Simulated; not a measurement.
Reactions of `C=[CH][Ga]([F])[F]`.

Program: an electronic-structure code. Geometries: PBE0-D4/def2-TZVP. ΔE: electronic, gas phase. CCSD(T)/CBS adds triple-zeta CCSD(T) − MP2 to the extrapolated MP2 energy (def2 sets, frozen cores). This one scheme is used for every species. Functionals use def2-TZVPP. For Ga, Se outer-core shells are correlated without core-valence functions, which leaves a few kJ/mol of doubt a bond. Scalar relativity is left out up to krypton. One conformer a species, not always the lowest.

```
                                                                       reaction  CCSD(T)/CBS(def2) (kJ/mol)
                       `C=[CH][Ga]([F])[F]` + NH₃ → `[NH2][Ga]([F])[F]` + `C=C`                         -28
`C=[CH][Ga]([F])[F]` + `N#[C][GaH][F]` → `N#[C][Ga]([F])[F]` + `C=[CH][GaH][F]`                          24
                        `C=[CH][Ga]([F])[F]` + `CCO` → `C=COCC` + `[F][GaH][F]`                          46
              `C=[CH][Ga]([F])[F]` + `OC1CC1` → `[OH][Ga]([F])[F]` + `C=CC1CC1`                        -100
                   `C=[CH][Ga]([F])[F]` + `B[SeH]` → `B[Se]C=C` + `[F][GaH][F]`                           ?
```

Fill in the missing values. (An estimate is asked.)

The calculation gave: `C=[CH][Ga]([F])[F]` + `B[SeH]` → `B[Se]C=C` + `[F][GaH][F]`: +36.6 kJ/mol.

Largest T1 diagnostic: 0.015, for `N#[C][Ga]([F])[F]`.

Wall-clock times of runs on species here: PBE0-D4/def2-TZVP vibrational analysis (15 runs), 7.5 s to 3 min each. They ran on 2 to 4 threads of various AMD EPYC, Arm Neoverse and Intel Xeon processors (where recorded), plus one NVIDIA H100 GPU for one of the runs. Some shared hosts and GPUs; development build.
